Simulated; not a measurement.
A nudged elastic band was laid between two geometries of BF2H3Si (7 atoms, charge 0, multiplicity 1).

All numbers below come from an electronic-structure code, RKS PBE0-D4/6-31G*.

```json
{
 "movable images": "5",
 "climbing image": "yes",
 "spring": "5.0 eV/Å²",
 "optimiser": "quadratic models (default)",
 "start path": "through a guess of the saddle point",
 "force threshold": "0.03 eV/Å",
 "iteration limit": "60",
 "end points": "relaxed"
}
```

Image 0:

```xyz
7
Properties=species:S:1:pos:R:3
B -0.754 0.942 -0.082
Si 0.512 -0.621 0.039
F 0.606 -1.187 1.539
F 0.025 -1.847 -0.878
H -1.344 1.180 -1.096
H -0.873 1.710 0.828
H 1.888 -0.245 -0.395
```

Image 6:

```xyz
7
Properties=species:S:1:pos:R:3
B -0.321 0.927 -0.183
Si -0.040 -0.906 0.248
F 0.739 -1.425 1.539
F 0.168 -2.077 -0.814
H -0.934 1.077 -1.199
H -0.455 1.612 0.788
H 0.904 0.723 -0.423
```

Task: What changes between the two ends?

Result: Bonds broken: Si2–H7. Bonds formed: B1–H7.

Task: Give the energies along the band, and the barrier.

Result: The run converged. The highest image is number 4 of 0 to 6, 9.7 kcal/mol above the first end and 9.1 kcal/mol above the last; the last end lies 0.5 kcal/mol above the first. A vibrational analysis at the climbing image gives one clearly imaginary mode, 436i cm⁻¹: a first-order saddle point. The orbitals stay closed-shell, which can raise the energy where a bond breaks towards radicals; this wasn't checked here.

```csv
image,path coordinate (Å),energy (kcal/mol),Si2–H7 (Å),B1–H7 (Å)
0,0.00,0.0,1.49,2.91
1,0.32,1.1,1.49,2.70
2,0.63,4.0,1.50,2.46
3,0.95,7.5,1.53,2.19
4,1.27,9.7,1.58,1.87
5,1.60,5.0,1.71,1.49
6,1.94,0.5,2.00,1.26
```

Task: What is the geometry of the highest image?

Result: 
```xyz
7
Properties=species:S:1:pos:R:3:forces:R:3
B -0.667 0.878 -0.092 0.00 0.01 0.00
Si 0.170 -0.789 0.167 0.02 0.00 0.03
F 0.741 -1.357 1.546 -0.01 0.01 -0.01
F 0.181 -2.015 -0.853 0.00 -0.01 -0.02
H -0.968 1.157 -1.214 0.00 0.00 0.00
H -0.508 1.695 0.765 -0.01 0.00 0.00
H 1.112 0.362 -0.365 0.00 -0.01 0.00
```

Task: What are the harmonic wavenumbers there?

Result: 436i, 202, 324, 433, 540, 615, 746, 871, 895, 983, 1001, 1129, 1890, 2644, 2757 cm⁻¹.

The band took 8 iterations and roughly 80 core-seconds.

Time of the run: 79 s on 1 thread of Intel(R) Xeon(R) 6975P-C (Granite Rapids) (shared host), peak memory 0.25 GiB.
